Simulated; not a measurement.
Reactions of C7H10 (`C1=CC2CCC1C2`).

Calculated with an electronic-structure code (gas phase, PBE0-D4/def2-TZVP geometries, no zero-point term in ΔE). CBS: MP2 limit from def2 TZ/QZ plus the TZ coupled-cluster correction, frozen cores. This one scheme is used for every species, atoms too. DFT in def2-TZVPP. No spin–orbit coupling; open shells (•) take unrestricted orbitals. Spin–orbit coupling would lower the free atoms: a little for C. Each species was taken in one conformer, which may not be the lowest.

```csv
reaction,revPBE-D4 (kcal/mol),CCSD/CBS(def2) (kcal/mol),CCSD(T)/CBS(def2) (kcal/mol)
`C1=C[C@H]2CC[C@@H]1C2` → `C=CC(C=C)=CC`,19.4,21.5,21.1
`C1=C[C@H]2CC[C@@H]1C2` → `C=CC1(C=C)CC1`,31.0,31.6,31.9
`C1=C[C@H]2CC[C@@H]1C2` → 7 C• + 10 H•,1780.9,1743.9,1770.6
`C1=C[C@H]2CC[C@@H]1C2` → `C=C1CCCC1=C`,3.4,4.9,5.2
```

Largest T1 diagnostic: 0.011, for `C=CC(C=C)=CC`.

Wall-clock times of runs on species here: PBE0-D4/def2-TZVP relaxation (4 runs), 11 to 60 s each. They ran on one NVIDIA H100 GPU, with 2 threads of AMD EPYC 7R13. Shared hosts and GPUs; development build.
